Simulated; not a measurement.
`C[SiH](N)[TeH]` + `O=[C](O)[GaH2]` → `C[SiH](N)[GaH2]` + `O=C(O)[TeH]`  (redistribution)

Calculated with an electronic-structure code (gas phase, PBE0-D4/def2-TZVP geometries, no zero-point term in ΔE). CCSD(T)/CBS adds triple-zeta CCSD(T) − MP2 to the extrapolated MP2 energy (def2 sets, frozen cores). DFT in def2-TZVPP. def2 core potentials past Kr. For Ga, Te outer-core shells are correlated without core-valence functions, which leaves a few kJ/mol of doubt a bond. Scalar relativity is left out up to krypton. One conformer a species, not always the lowest.

```
         level  ΔE (eV)
       PBE0-D4     0.73
           PBE     0.65
 HF/def2-TZVPP     0.93
CCSD/CBS(def2)     0.85
```

Question: What does CCSD(T)/CBS give? (An estimate is asked.)

Answer: Computed: +0.82 eV. The listed levels differ from it by -0.09, -0.17, 0.11, 0.03 eV.

Largest T1 diagnostic among the species: 0.017.

From PBE to PBE0 (25 % exact exchange), in def2-TZVPP and without D4, ΔE moves by +0.08 eV. In def2-TZVPP, CCSD(T) changes the Hartree–Fock value by −0.14 eV (the triples alone add −0.03 eV) and MP2 changes it by −0.07 eV.

CCSD(T)/CBS has its own doubt, a few kJ/mol and more with outer-core shells, so smaller differences from it don't rank the levels.

Wall-clock times of runs on species here (6 to 12 atoms): PBE0-D4/def2-TZVPP single point (4 runs), 1.4 to 5.5 s each; PBE0-D4/def2-TZVP vibrational analysis (3 runs), 69 s to 2.8 min each. They ran on 2 to 4 threads of various Arm Neoverse and Intel Xeon processors. The hosts were shared, so the times are rough. The program was a development build.
